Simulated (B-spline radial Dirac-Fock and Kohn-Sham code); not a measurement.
# Form factor and incoherent scattering function of At²⁴⁺

System: the At²⁴⁺ ion in the configuration [Kr] 4d10 4f14 5s1.

Input of the calculation (task.json; shells as n, l, electrons):

```json
{"items": [{
  "Z": 85,
  "q": 24,
  "cfg": [[1, 0, 2], [2, 0, 2], [2, 1, 6], [3, 0, 2], [3, 1, 6], [3, 2, 10], [4, 0, 2], [4, 1, 6], [4, 2, 10], [4, 3, 14], [5, 0, 1]],
  "A": 210,
  "rrms": 5.5391,
  "do": ["scatter"],
  "s": [0.0, 0.07, 0.09, 0.11, 0.13, 0.16, 0.19, 0.23, 0.28, 0.34, 0.41, 0.49, 0.6, 0.72, 0.88, 1.06, 1.29, 1.56, 1.89, 2.29, 2.78, 3.36, 4.08],
  "pz": [0, 0.1, 0.2, 0.3, 0.4, 0.5, 0.6, 0.8, 1.0, 1.2, 1.4, 1.6, 1.8, 2.0, 2.5, 3.0, 4.0, 5.0, 7.0, 10.0, 15.0, 20.0, 30.0, 40.0, 60.0, 100.0],
  "hv_scatter": [1000, 2000, 5000, 8047.8, 17479.3, 20000, 500000, 1000000]
}]}
```

Launch: `python xray_run.py task.json out`

Method: relativistic Hartree-Fock (Dirac-Fock) wave functions, averaged over the configuration. Computed with a radial atomic solver. f₀ is the Fourier transform of the spherical electron density, S the Waller-Hartree incoherent function, and s = sin θ/λ. The electron scattering factor follows from the Mott-Bethe formula f_e = 0.023934 Å⁻¹·(Z − f₀)/s².

```
s (Å⁻¹)      f₀       S  f_e (Å)
      0  61.000   0.000        –
   0.07  60.754   0.201  118.430
   0.09  60.594   0.331   72.115
   0.11  60.395   0.491   48.669
   0.13  60.158   0.681   35.182
   0.16  59.732   1.019   23.624
   0.19  59.224   1.416   17.089
   0.23  58.427   2.026   12.023
   0.28  57.251   2.901    8.471
   0.34  55.605   4.079    6.086
   0.41  53.414   5.574    4.497
   0.49  50.640   7.370    3.425
    0.6  46.544   9.890    2.557
   0.72  41.969  12.608    1.987
   0.88  36.139  16.087    1.510
   1.06  30.399  19.719    1.163
   1.29  24.663  23.870    0.868
   1.56  20.075  28.150    0.639
   1.89  16.695  32.750    0.458
   2.29  14.238  37.468    0.323
   2.78  11.957  41.900    0.226
   3.36   9.539  45.601    0.160
   4.08   7.217  48.814    0.112
```

f₀ starts at the number of electrons, 61, and has fallen to half at s ≈ 1.06 Å⁻¹. The sum of ⟨r²⟩ over the electrons is 6.838 bohr². For an ion f_e diverges as s goes to zero, because of the net charge.
